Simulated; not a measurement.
A set of 12 reactions (group exchange), with CCSD(T)/CBS values in kJ/mol:

| reaction | ΔE |
| --- | --- |
| `Cl[CH]([GeH3])Br` + CH₄ → `C[CH]([GeH3])Br` + HCl | -34.5 |
| `[SiH3]N[SiH2]O[SiH3]` + `CF` → `FC[SiH2]O[SiH3]` + `N[SiH3]` | 96.8 |
| `C[SiH]1[CH2][GeH2]1` + `CSS` → `CCSS` + `[CH2]1[SiH2][GeH2]1` | 37.4 |
| `OB([SiH3])CF` + `C=O` → `O=CB(O)[SiH3]` + `CF` | -6.7 |
| `[OH][Ti]([OH])([OH])[SH]` + `OC(O)=S` → `[OH][Ti]([OH])([OH])[OH]` + `OC(=S)S` | -19.1 |
| `O[C](F)(F)[AlH2]` + `[CH3][GeH]([F])[F]` → `[CH3][Ge]([F])([F])[AlH2]` + `OC(F)F` | -52.2 |
| `O=CCC1CO1` + `CF` → `FCC1CO1` + `CC=O` | -8.6 |
| `C[C](=N)[AlH2]` + `[Cl][InH2]` → `[AlH2][InH][Cl]` + `CC=N` | -65.7 |
| `C[O][Al]([SH])[SH]` + `CCC` → `C[CH2][Al]([SH])[O]C` + CH₃SH | 135.7 |
| `CO[SiH](F)C#N` + `N#[C][GeH]([C]#N)[C]#N` → `N#[C][Ge]([C]#N)([C]#N)[C]#N` + `CO[SiH2]F` | 62.3 |
| `[SH][In]([SH])[Cl]` + `CC(O)F` → `[F][In]([SH])[SH]` + `CC(O)Cl` | 62.7 |
| `[NH2][Sn][Cl]` + `FCS` → `[NH2][Sn][SH]` + `FCCl` | 51.6 |

Program: an electronic-structure code. Geometries: PBE0-D4/def2-TZVP. ΔE: electronic, gas phase. CCSD(T)/CBS is the MP2 limit (def2-TZVPP, def2-QZVPP) plus CCSD(T) − MP2 in def2-TZVPP, frozen cores. This one scheme is used for every species. Functionals use def2-TZVPP. B3LYP here is the variant with VWN-RPA as its local correlation; programs differ in this. def2 core potentials past Kr. For Br, Ge, In, Sn, Ti outer-core shells are correlated without core-valence functions, which leaves a few kJ/mol of doubt a bond. Scalar relativity is left out up to krypton. One conformer a species, not always the lowest.

**Question.** Give the mean, mean absolute and largest difference (level minus CCSD(T)/CBS, kJ/mol) for: r2SCAN-D4, PBE0-D4, ωB97X-V, ωB97M-V, B2PLYP, r2SCAN, B3LYP, MP2/def2-TZVPP, CCSD(T)/def2-TZVPP, MP2/def2-QZVPP, SCS-MP2/def2-QZVPP, HF/CBS(def2), MP2/CBS(def2), CCSD/CBS(def2). (Estimate.)

**Answer.** Computed: 
```json
{"level": "r2SCAN-D4", "mean": "1.1", "mean absolute": "2.6", "largest": "5.9"}
{"level": "PBE0-D4", "mean": "-0.1", "mean absolute": "3.8", "largest": "8.5"}
{"level": "ωB97X-V", "mean": "1.4", "mean absolute": "3.1", "largest": "-5.5"}
{"level": "ωB97M-V", "mean": "2.1", "mean absolute": "3.9", "largest": "6.8"}
{"level": "B2PLYP", "mean": "0.3", "mean absolute": "1.9", "largest": "5.1"}
{"level": "r2SCAN", "mean": "1.0", "mean absolute": "2.9", "largest": "6.4"}
{"level": "B3LYP", "mean": "-0.2", "mean absolute": "3.5", "largest": "-9.4"}
{"level": "MP2/def2-TZVPP", "mean": "0.4", "mean absolute": "2.3", "largest": "-8.0"}
{"level": "CCSD(T)/def2-TZVPP", "mean": "-0.1", "mean absolute": "2.3", "largest": "-6.0"}
{"level": "MP2/def2-QZVPP", "mean": "0.5", "mean absolute": "1.9", "largest": "4.2"}
{"level": "SCS-MP2/def2-QZVPP", "mean": "0.3", "mean absolute": "1.8", "largest": "-5.2"}
{"level": "HF/CBS(def2)", "mean": "4.7", "mean absolute": "6.9", "largest": "25.5"}
{"level": "MP2/CBS(def2)", "mean": "0.5", "mean absolute": "2.0", "largest": "3.7"}
{"level": "CCSD/CBS(def2)", "mean": "0.3", "mean absolute": "1.7", "largest": "4.2"}
```

The largest T1 diagnostic in the set is 0.025, for `[OH][Ti]([OH])([OH])[SH]` (customary mark 0.02).

CCSD(T)/CBS is a level of theory with its own doubt, and the functionals carry their triple-zeta basis error, so these figures describe this set and don't rank the functionals.

Wall-clock times of runs on species here (2 to 15 atoms): PBE0-D4/def2-TZVPP single point (46 runs), 0.2 to 10 s each on 2 to 4 threads, plus one NVIDIA H100 GPU for 3 of the runs; B97M-V/def2-TZVPP single point (39 runs), 0.7 to 19 s each on 2 to 4 threads, plus one NVIDIA H100 GPU for one of the runs; CCSD(T)/def2-QZVPP single point (9 runs), 0.95 to 49 s each on 2 to 4 threads, plus one NVIDIA H100 GPU for one of the runs; wB97M-V/def2-TZVPP single point (46 runs), 0.8 to 25 s each on 2 to 4 threads, plus one NVIDIA H100 GPU for 3 of the runs; PBE0-D4/def2-TZVP relaxation (45 runs), 0.65 s to 4 min each on 2 to 4 threads, plus one NVIDIA H100 GPU for 5 of the runs; PBE0-D4/def2-TZVP vibrational analysis (39 runs), 1.5 s to 4.1 min each on 2 to 4 threads, plus one NVIDIA H100 GPU for one of the runs. They ran on various AMD EPYC, Arm Neoverse and Intel Xeon processors (where recorded). Some hosts and some GPUs were shared, and the program was a development build.
